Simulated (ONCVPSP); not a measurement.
**Np (Z = 93): ONCV pseudisation with PBE, scalar-relativistic reference atom.**

Input for ONCVPSP 4.0.1:

```
# ATOM AND REFERENCE CONFIGURATION
# atsym  z   nc   nv     iexc    psfile
  Np 93.00   13    3        4      upf
#
#   n    l    f
    1    0    2.00
    2    0    2.00
    2    1    6.00
    3    0    2.00
    3    1    6.00
    3    2   10.00
    4    0    2.00
    4    1    6.00
    4    2   10.00
    4    3   14.00
    5    0    2.00
    5    1    6.00
    5    2   10.00
    5    3    4.00
    6    0    2.00
    6    1    6.00
#
# PSEUDOPOTENTIAL AND OPTIMIZATION
# lmax
    3
#
#   l,   rc,      ep,       ncon, nbas, qcut
    0    1.90    0.00    4    7    4.90
    1    2.25    0.00    4    8    6.10
    2    2.05    0.13    4    7    4.00
    3    1.70    0.00    4    8    9.10
#
# LOCAL POTENTIAL
# lloc, lpopt,  rc(5),   dvloc0
    4    3    1.20    4.00
#
# VANDERBILT-KLEINMAN-BYLANDER PROJECTORs
# l, nproj, debl
    0    2    1.50
    1    3    1.40
    2    1    2.90
    3    3    1.20
#
# MODEL CORE CHARGE
# icmod, fcfact, rcfact
    0    0.00    0.00
#
# LOG DERIVATIVE ANALYSIS
# epsh1, epsh2, depsh
   -4.00    5.00    0.02
#
# OUTPUT GRID
# rlmax, drl
    6.00    0.01
#
# TEST CONFIGURATIONS
# ncnf
    4
# nvcnf
#   n    l    f
    5
    5    3    4.00
    6    0    2.00
    6    1    6.00
    6    2    1.00
    7    0    2.00
#
    5
    5    3    4.00
    6    0    2.00
    6    1    6.00
    6    2    1.00
    7    0    1.00
#
    4
    5    3    4.00
    6    0    2.00
    6    1    6.00
    6    2    1.00
#
    5
    5    3    4.00
    6    0    2.00
    6    1    6.00
    6    2    1.50
    7    0    1.50
#
```

Command:

```bash
oncvpsp.x < Np.dat > Np.out
```

Resulting log (shortened: citation, most of the input echo, consistency checks and plot data are left out):

```
ONCVPSP  (Optimized Norm-Conservinng Vanderbilt PSeudopotential)
scalar-relativistic version 4.0.1

#   n    l    f        energy (Ha)
    1    0    2.00    -4.3824816E+03
    2    0    2.00    -8.2352160E+02
    2    1    6.00    -6.8114544E+02
    3    0    2.00    -2.0933130E+02
    3    1    6.00    -1.6994018E+02
    3    2   10.00    -1.3648223E+02
    4    0    2.00    -5.4358451E+01
    4    1    6.00    -4.1505344E+01
    4    2   10.00    -2.8811432E+01
    4    3   14.00    -1.5428046E+01
    5    0    2.00    -1.2824680E+01
    5    1    6.00    -8.8324613E+00
    5    2   10.00    -4.6912156E+00
    5    3    4.00    -9.9478084E-01
    6    0    2.00    -2.6812736E+00
    6    1    6.00    -1.7145136E+00

Reference configufation results
  iterations    23
  all-electron total energy (Ha)   -2.87659495D+04

Begin loop to  construct optimized pseudo wave functions
and semi-local pseudopoentials for all angular momenta

WARNING wellstate: negative energy specified for n= 7 l=  0
WARNING scattering state with energy  0.25000000
WARNING will be used for the first projector

   Wellstate for l =  0  n =  8
     eigenvalue =   0.2500
     asymptotic potential =   0.7500
     half-point radius =  3.1792

Calculating optimized projector #   1

 for l=   0

    Fraction of norm inside rc  0.855848
    Optimizing pswf for qcut=   4.90 a_B^-1,  ecut=  12.03 Ha
    Residual kinetic energy error=  1.01D-03 Ha

    Energy error per electron        Cutoff
         Ha          eV             Ha
         0.01000     0.27211        9.25
         0.00100     0.02721       12.17
         0.00010     0.00272       31.71
         0.00001     0.00027       39.83

Calculating optimized projector #   2

 for l=   0

    Fraction of norm inside rc  0.041988
    Optimizing pswf for qcut=   4.90 a_B^-1,  ecut=  12.03 Ha
    Residual kinetic energy error=  8.11D-04 Ha

    Energy error per electron        Cutoff
         Ha          eV             Ha
         0.01000     0.27211        8.57
         0.00100     0.02721       11.75
         0.00010     0.00272       24.27
         0.00001     0.00027       42.37

WARNING wellstate: negative energy specified for n= 7 l=  1
WARNING scattering state with energy  0.25000000
WARNING will be used for the first projector

   Wellstate for l =  1  n =  8
     eigenvalue =   0.2500
     asymptotic potential =   0.7500
     half-point radius =  4.3785

   Wellstate for l =  1  n =  9
     eigenvalue =   1.6500
     asymptotic potential =   2.1500
     half-point radius =  4.2342

Calculating optimized projector #   1

 for l=   1

    Fraction of norm inside rc  0.824408
    Optimizing pswf for qcut=   6.10 a_B^-1,  ecut=  18.61 Ha
    Residual kinetic energy error=  1.29D-06 Ha

    Energy error per electron        Cutoff
         Ha          eV             Ha
         0.01000     0.27211        8.97
         0.00100     0.02721       12.61
         0.00010     0.00272       15.10
         0.00001     0.00027       16.87

Calculating optimized projector #   2

 for l=   1

    Fraction of norm inside rc  0.063961
    Optimizing pswf for qcut=   6.10 a_B^-1,  ecut=  18.61 Ha
    Residual kinetic energy error=  3.10D-06 Ha

    Energy error per electron        Cutoff
         Ha          eV             Ha
         0.01000     0.27211        7.74
         0.00100     0.02721       12.54
         0.00010     0.00272       15.37
         0.00001     0.00027       17.48

Calculating optimized projector #   3

 for l=   1

    Fraction of norm inside rc  0.071499
    Optimizing pswf for qcut=   6.10 a_B^-1,  ecut=  18.61 Ha
    Residual kinetic energy error=  1.52D-05 Ha

    Energy error per electron        Cutoff
         Ha          eV             Ha
         0.01000     0.27211        9.80
         0.00100     0.02721       14.00
         0.00010     0.00272       16.72
         0.00001     0.00027       19.97

WARNING wellstate: moderately localized bound state found for n= 6 l=  2
WARNING scattering state with energy  0.05000000
WARNING will be used for the first projector

   Wellstate for l =  2  n =  7
     eigenvalue =   0.0500
     asymptotic potential =   0.5500
     half-point radius =  3.4619

Calculating optimized projector #   1

 for l=   2

    Fraction of norm inside rc  0.126013
    Optimizing pswf for qcut=   4.01 a_B^-1,  ecut=   8.03 Ha
    Residual kinetic energy error=  9.26D-04 Ha

    Energy error per electron        Cutoff
         Ha          eV             Ha
         0.01000     0.27211        4.10
         0.00100     0.02721        7.11
         0.00010     0.00272       32.33
         0.00001     0.00027       40.61

   Wellstate for l =  3  n =  7
     eigenvalue =   0.2052
     asymptotic potential =   0.7052
     half-point radius =  6.0707

   Wellstate for l =  3  n =  7
     eigenvalue =   1.4052
     asymptotic potential =   1.9052
     half-point radius =  3.2903

Calculating optimized projector #   1

 for l=   3

    Fraction of norm inside rc  0.772510
    Optimizing pswf for qcut=   9.11 a_B^-1,  ecut=  41.52 Ha
    Residual kinetic energy error=  4.50D-05 Ha

    Energy error per electron        Cutoff
         Ha          eV             Ha
         0.01000     0.27211       30.76
         0.00100     0.02721       35.86
         0.00010     0.00272       39.84
         0.00001     0.00027       84.19

Calculating optimized projector #   2

 for l=   3

    Fraction of norm inside rc  0.042862
    Optimizing pswf for qcut=   9.11 a_B^-1,  ecut=  41.52 Ha
    Residual kinetic energy error=  1.87D-05 Ha

    Energy error per electron        Cutoff
         Ha          eV             Ha
         0.01000     0.27211       26.14
         0.00100     0.02721       33.07
         0.00010     0.00272       38.16
         0.00001     0.00027       44.64

Calculating optimized projector #   3

 for l=   3

    Fraction of norm inside rc  0.064346
    Optimizing pswf for qcut=   9.11 a_B^-1,  ecut=  41.52 Ha
    Residual kinetic energy error=  1.02D-04 Ha

    Energy error per electron        Cutoff
         Ha          eV             Ha
         0.01000     0.27211       29.99
         0.00100     0.02721       36.48
         0.00010     0.00272       41.95
         0.00001     0.00027       57.44

Construct Vanderbilt / Kleinmman-Bylander projectors

B matrix Hermiticity error, ll=   0
   1   2   -2.9548E-04

  Orthonormal projector coefficients  1.1036E+01  1.9116E+00

B matrix Hermiticity error, ll=   1
   1   2   -1.7116E-04
   1   3    2.6984E-04
   2   3    5.5778E-05

  Orthonormal projector coefficients  1.0488E+01  2.2886E+00  2.2939E-01

B matrix Hermiticity error, ll=   3
   1   2   -1.3294E-04
   1   3   -3.0982E-04
   2   3   -5.3104E-05

  Orthonormal projector coefficients -1.0574E+01 -4.3479E+00 -1.2750E+00

Pseudoatom total energy  -58.896551

Diagnostic tests using Vanderbilt-Kleinman-Bylander pseudopotentials
  1 or more projectors used as specified by nproj input data

   l    rcore       rmatch      e in        delta e   norm test  slope test

   0   1.9044688   1.9622926  -2.6812736  -0.0000042   1.0001236   1.0001291
   0   1.9044688   1.9622926   0.2500000   0.0000532   1.0000591   1.0000591

   1   2.2517353   2.3201028  -1.7145136  -0.0000018   1.0001110   1.0001201
   1   2.2517353   2.3201028   0.2500000   0.0000198   1.0002697   1.0002697
   1   2.2517353   2.3201028   1.6500000   0.0000523   1.0002891   1.0002891

   2   2.0584846   2.1209847   0.0500000   0.0000067   1.0000043   1.0000043

   3   1.7100556   1.7619766  -0.9947808  -0.0000027   1.0001872   1.0001785
   3   1.7100556   1.7619766   0.2052192   0.0000033   1.0003909   1.0003909
   3   1.7100556   1.7619766   1.4052192   0.0000624   1.0004097   1.0004097

 Testing for bound ghosts
   n   l    E NL Schr. Eq   E Basis Diag.   E Cutoff

   1   0       -2.681278       -2.681273     52.25

   2   1       -1.714515       -1.714512     78.12

       2                       -0.836984     44.05  WARNING - GHOST(-)
       2                       -0.186732     44.05  WARNING - GHOST(-)

   4   3       -0.994784       -0.994288    168.86

 Testing for highly-localized positive-energy ghosts
       l    <radius>/rc     E Basis Diag.   E Cutoff

       0        0.202978       -0.191824     52.25  WARNING - GHOST(+)

       1        0.407736        6.485952     78.12  WARNING - GHOST(+)

Test configuration 0

   n   l     f        eae           eps        diff
   1   0  2.0000-4382.48160678
   2   0  2.0000 -823.52159639
   2   1  6.0000 -681.14543860
   3   0  2.0000 -209.33130051
   3   1  6.0000 -169.94018444
   3   2 10.0000 -136.48223063
   4   0  2.0000  -54.35845077
   4   1  6.0000  -41.50534430
   4   2 10.0000  -28.81143249
   4   3 14.0000  -15.42804566
   5   0  2.0000  -12.82468037
   5   1  6.0000   -8.83246131
   5   2 10.0000   -4.69121559
   5   3  4.0000   -0.99478084   -0.99478353   -2.68D-06
   6   0  2.0000   -2.68127359   -2.68127775   -4.16D-06
   6   1  6.0000   -1.71451357   -1.71451541   -1.84D-06

    Total energies and differences
      AE_ref= -2.87659495D+04  AE_tst= -2.87659495D+04  dif=  0.00D+00
      PS_ref= -5.88965515D+01  PS_tst= -5.88965515D+01  dif= -2.20D-13
      PSP excitation error=  2.20D-13

Test configuration 1

psatom: WARNING lschvkbb convergence error n,l,iter=   3   2   2
ea(ii),et,emin,emax -8.280644E-01 -9.108708E-01 -9.108708E-01 -9.108708E-01
run_config: WARNING for fully non-local PS atom, stg. 2
 WARNING no output for configuration 2

Test configuration 2

psatom: WARNING lschvkbb convergence error n,l,iter=   3   2   2
ea(ii),et,emin,emax -8.280644E-01 -9.108708E-01 -9.108708E-01 -9.108708E-01
run_config: WARNING for fully non-local PS atom, stg. 2
 WARNING no output for configuration 3

Test configuration 3

psatom: WARNING lschvkbb convergence error n,l,iter=   3   2   2
ea(ii),et,emin,emax -8.280644E-01 -9.108708E-01 -9.108708E-01 -9.108708E-01
run_config: WARNING for fully non-local PS atom, stg. 2
 WARNING no output for configuration 4

Test configuration 4

psatom: WARNING lschvkbb convergence error n,l,iter=   3   2   2
ea(ii),et,emin,emax -8.280644E-01 -9.108708E-01 -9.108708E-01 -9.108708E-01
run_config: WARNING for fully non-local PS atom, stg. 2
 WARNING no output for configuration 5
```

Note: ghosts flagged at negative energy: s at -5.2 eV (a further GHOST(-) flag falls on a real empty level of the atom); GHOST(+) flagged for p at 176.5 eV. A true bound ghost makes a file unfit for plane-wave use.

The run took about 6.2 s on one core of a shared server CPU.
